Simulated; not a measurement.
Er(fmdH)3 (C3H9ErN6). Charge 0, multiplicity 4. Geometry r2SCAN-D4/def2-SVP, basis def2-TZVP.

| run | HOMO (eV) | LUMO (eV) |
| --- | --- | --- |
| A | -4.95 | -4.09 |
| B | -4.82 | -3.82 |
| C | -6.17 | -0.11 |
| D | -5.22 | -1.95 |
| E | -5.67 | -0.45 |

In the def2 sets Er takes a core potential; there is no spin–orbit coupling. With an open 4f shell the SCF may have ended on a state above the lowest. No other spin state of charge 0 was run.

HOMO and LUMO are taken over both spins.

Q: The runs used BLYP, PBE, PBE0, r2SCAN, r2SCANh. Estimate which is which.

A: A PBE (0 % exact exchange); B BLYP (0 % exact exchange); C PBE0 (25 % exact exchange); D r2SCAN (0 % exact exchange); E r2SCANh (10 % exact exchange). Exact exchange lowers occupied and raises empty levels; among semilocal functionals meta-GGAs tend to open the gap a little, and such runs are hard to tell apart. The gap grows from 0.86 eV (PBE) to 6.06 eV (PBE0).

Cost: 5 timed runs behind this (inputs of 19 atoms) took 4.9 to 19 min of wall time each (median 12 min), on 4 threads of Intel Xeon at 2.5 GHz. For example: r2SCAN-D4/def2-TZVP single point, 12 min. The hosts were shared, and the program was a development build.
